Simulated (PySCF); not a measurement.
**Related systems: substituted PAH**

All values: TDA PBE0/def2-SVP, gas phase, PySCF SCF with an in-house response code, fitting set def2-universal-JFIT up to Ne and JKFIT beyond, grid level 1 (kernel 0), vertical, one conformer each, geometries GFN2-xTB; core orbitals frozen in the response, virtual orbitals above 1.5 Eh left out. The lowest 6 singlets were sought, and the brightest is taken among them. The runs took 0.5 to 3 CPU minutes each on shared server CPUs.

Spin-orbit coupling is left out, which matters for the heavier atoms here. The basis has no diffuse functions, so the polarisability comes out too low.

```json
{"system": "C=Cc1cc2ccccc2c2ccccc12", "formula": "C16H12", "HOMO-LUMO gap / eV": "4.76", "S1 / eV": "4.04", "polarisability / bohr³": "178", "HOMO / eV": "-6.10", "brightest singlet sought / eV": "5.38"}
{"system": "C[Si](C)(C)c1ccc2ccc3ccc([Si](C)(C)C)cc3c2c1", "formula": "C20H26Si2", "HOMO-LUMO gap / eV": "4.90", "S1 / eV": "4.09", "polarisability / bohr³": "275", "HOMO / eV": "-6.16", "brightest singlet sought / eV": "5.38"}
{"system": "Clc1ccc2c(ccc3ccccc32)c1", "formula": "C14H9Cl", "HOMO-LUMO gap / eV": "5.12", "S1 / eV": "4.11", "polarisability / bohr³": "164", "HOMO / eV": "-6.47", "brightest singlet sought / eV": "5.24"}
{"system": "[CH3][Sn]([CH3])([CH3])[c]1cccc2ccc3ccccc3c12", "formula": "C17H18Sn", "HOMO-LUMO gap / eV": "4.98", "S1 / eV": "4.07", "polarisability / bohr³": "220", "HOMO / eV": "-6.17", "brightest singlet sought / eV": "5.18"}
{"system": "CB(C)c1ccc2c(ccc3ccccc32)c1", "formula": "C16H15B", "HOMO-LUMO gap / eV": "4.62", "S1 / eV": "3.81", "polarisability / bohr³": "196", "HOMO / eV": "-6.28", "brightest singlet sought / eV": "4.98"}
```

Hardware used for the timed run behind this: one thread of Arm Neoverse V1. The host was shared with other jobs.
